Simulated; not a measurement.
Reactions of CH₁₀N₂Si₂, SMILES `C[SiH](N)[SiH2]N`.

Program: an electronic-structure code. Geometries: PBE0-D4/def2-TZVP. ΔE: electronic, gas phase. CBS: MP2 limit from def2 TZ/QZ plus the TZ coupled-cluster correction, frozen cores. This one scheme is used for every species. DFT in def2-TZVPP. One conformer a species, not always the lowest.

| reaction | HF/CBS(def2) (kJ/mol) | ωB97X-V (kJ/mol) | CCSD(T)/CBS(def2) (kJ/mol) |
| --- | --- | --- | --- |
| `C[SiH](N)[SiH2]N` + H₂O → `N[SiH2][SiH](N)O` + CH₄ | -122 | -108 | -104 |
| `C[SiH](N)[SiH2]N` + `CB(N)O` → `CNB(C)O` + `N[SiH2][SiH2]N` | 77 | 82 | 86 |
| `C[SiH](N)[SiH2]N` + `C=CCl` → `C=C[SiH2]N` + `C[SiH](N)Cl` | -212 | -185 | -191 |
| `C[SiH](N)[SiH2]N` + HCl → `N[SiH2][SiH](N)Cl` + CH₄ | -134 | -123 | -122 |

Largest T1 diagnostic: 0.012, for `N[SiH2][SiH](N)O`.

Wall times of runs on species here: PBE0-D4/def2-TZVP vibrational analysis (10 runs), 0.8 s to 5.3 min each. They ran on 2 to 4 threads of various AMD EPYC, Arm Neoverse and Intel Xeon processors (where recorded), plus one NVIDIA H100 GPU for one of the runs. Some shared hosts and GPUs; development build.
